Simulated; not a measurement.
Which isomer of GeH6OSn gives these data?

These gas-phase data were calculated for one isomer of GeH6OSn at B3LYP-D3(BJ)/def2-SVP (harmonic, unscaled wavenumbers; equilibrium rotational constants with average atomic masses):

| Item | Value |
| --- | --- |
| rotational constants | 7.986, 1.296, 1.155 GHz |
| all wavenumbers above 1500 cm⁻¹ | 3830, 2131, 2122, 2110, 1913, 1861 |

Candidates:

(1) `[OH][SnH2][GeH3]`, a singlet
(2) `[GeH3][O][SnH3]`, a singlet
(3) `[OH][GeH2][SnH3]`, a singlet

Problem. Which structure fits?

Solution. Candidate (1). The band at 3830 cm⁻¹ lies where the O–H stretch is expected; (2) has no mode between 3300 and 4000 cm⁻¹. 2 modes lie between 1650 and 2000 cm⁻¹, one for each Sn–H bond, while (3) has 3.

The same quantities for all candidates:

```
     rotational constants (GHz)         wavenumbers above 1500 cm⁻¹  E above the lowest, B3LYP-D3(BJ)/def2-SVP (kcal/mol)
(1)         7.986, 1.296, 1.155  3830, 2131, 2122, 2110, 1913, 1861                                                   2.0
(2)        22.01, 0.881, 0.8683  2141, 2102, 2098, 1933, 1901, 1896                                                   4.1
(3)         9.672, 1.225, 1.122  3830, 2077, 2073, 1908, 1902, 1890                                                   0.0
```

Each candidate is one conformer. Atoms past krypton carry core potentials. Programs: an electronic-structure code.

Time and hardware: 6 timed runs behind this (inputs of 9 atoms) took 12 to 72 s of wall time each (median 44 s), on 2 threads of Intel Xeon 6975P-C (Granite Rapids). Launch command: `dft run input.yaml --threads 2 --pin off --max-ram 4350MiB --events-out events.jsonl --progress --plain --runs-dir runs`. The hosts were shared with other jobs. The program was a development build.
